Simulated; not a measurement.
Reactions of C3H7FSi (`C[SiH]1CC1F`).

Gas-phase electronic energies from the program, PBE0-D4/def2-TZVP geometries. CCSD(T)/CBS adds triple-zeta CCSD(T) − MP2 to the extrapolated MP2 energy (def2 sets, frozen cores). This one scheme is used for every species. DFT in def2-TZVPP. B3LYP here is the variant with VWN-RPA as its local correlation; programs differ in this. For Br, Ge outer-core shells are correlated without core-valence functions, which leaves a few kJ/mol of doubt a bond. Scalar relativity is left out up to krypton. Each species was taken in one conformer, which may not be the lowest.

| reaction | HF/CBS(def2) (kJ/mol) | MP2/CBS(def2) (kJ/mol) | ωB97X-V (kJ/mol) | B3LYP-D4 (kJ/mol) |
| --- | --- | --- | --- | --- |
| `C[Si@H]1C[C@H]1F` + HCl → `F[C@H]1C[Si@@H]1Cl` + CH₄ | -103 | -98 | -94 | -96 |
| `C[Si@H]1C[C@H]1F` + `C[Si]Br` → `F[C@H]1C[Si@@H]1Br` + `C[Si]C` | 56 | 57 | 57 | 61 |
| `C[Si@H]1C[C@H]1F` + HBr → `F[C@H]1C[Si@@H]1Br` + CH₄ | -99 | -100 | -91 | -94 |
| `C[Si@H]1C[C@H]1F` → `FC/C=C/[SiH3]` | -58 | -10 | -10 | -25 |
| `C[Si@H]1C[C@H]1F` + H–F → `F[C@H]1C[Si@@H]1F` + CH₄ | -149 | -121 | -127 | -130 |
| `C[Si@H]1C[C@H]1F` → `C=C([SiH3])CF` | -50 | -8 | -7 | -21 |
| `C[Si@H]1C[C@H]1F` + `C[BH][GeH3]` → `C[B](C)[GeH3]` + `FC1C[SiH2]1` | -1 | -6 | -5 | -7 |
| `C[Si@H]1C[C@H]1F` + H₂ → `FC1C[SiH2]1` + CH₄ | -43 | -16 | -23 | -25 |
| `C[Si@H]1C[C@H]1F` + BH₃ → `B[Si@@H]1C[C@H]1F` + CH₄ | 15 | -3 | -4 | -17 |
| `C[Si@H]1C[C@H]1F` + SiH₄ → `F[C@H]1C[Si@H]1[SiH3]` + CH₄ | -1 | -11 | -13 | -17 |

**Question.** Give the CCSD(T)/CBS values in the same order. (An estimate is asked.)

**Answer.** The program gave: -93, 56, -94, -20, -122, -17, -6, -22, -10, -15 kJ/mol.

Largest T1 diagnostic: 0.017, for `B[Si@@H]1C[C@H]1F`.

Wall times of runs on species here (2 to 13 atoms): PBE0-D4/def2-TZVPP single point (20 runs), 0.05 to 4 s each; wB97X-V/def2-TZVPP single point (20 runs), 0.15 to 11 s each; PBE0-D4/def2-TZVP relaxation (20 runs), 0.15 to 51 s each; CCSD(T)/def2-TZVPP single point (20 runs), 0.1 s to 3.5 min each. They ran on 2 to 4 threads of various AMD EPYC, Arm Neoverse and Intel Xeon processors (where recorded). Some hosts were shared, and the program was a development build.
